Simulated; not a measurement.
Initial-state core-level shifts of the californium ion Cf+ when its valence configuration changes from [Rn] 5f10 7s1. Calculated with a radial shooting solver on a logarithmic mesh with Libxc functionals: Dirac Kohn-Sham, PBE, spin-unpolarised, spherical densities, finite nucleus; open shells fill j = l - 1/2 first; Fermi nuclear charge, rms radius 5.84 fm (estimated from 0.836 A^(1/3) + 0.57 fm). Shifts are changes of the shell-averaged eigenvalues in eV (positive: less bound); the change of the density at the nucleus, which sets a Mossbauer isomer shift, is in e/bohr^3, on a base of 1.028e+07.

| valence | 2p | 4d | 5p | 6s | density at nucleus |
|---|---|---|---|---|---|
| 5f9 6d1 7s1 | -4.869 | -5.189 | -5.059 | -3.461 | +171 |
| 5f9 7s1 7p1 | -7.486 | -7.775 | -7.660 | -6.151 | +243 |
| 5f10 6d1 | +1.099 | +1.078 | +1.100 | +1.220 | -275 |
| 5f9 6d1 7s0.5 7p0.5 | -5.409 | -5.730 | -5.600 | -4.011 | +37 |
| 5f10 7p1 | -1.113 | -1.108 | -1.113 | -1.155 | -248 |
| 5f9.5 7s1.5 | -3.081 | -3.221 | -3.176 | -2.473 | +243 |
| 5f8 6d2 7s1 | -10.074 | -10.759 | -10.411 | -6.874 | +364 |
| 5f9.5 6d1 7s0.5 | -1.747 | -1.912 | -1.848 | -1.046 | -68 |
| 5f10 7s0.5 7p0.5 | -0.562 | -0.559 | -0.561 | -0.582 | -122 |

Run times: 10 timed runs behind this needed 0.17 to 0.21 s of wall time each (median 0.19 s), on one thread (processor not recorded).
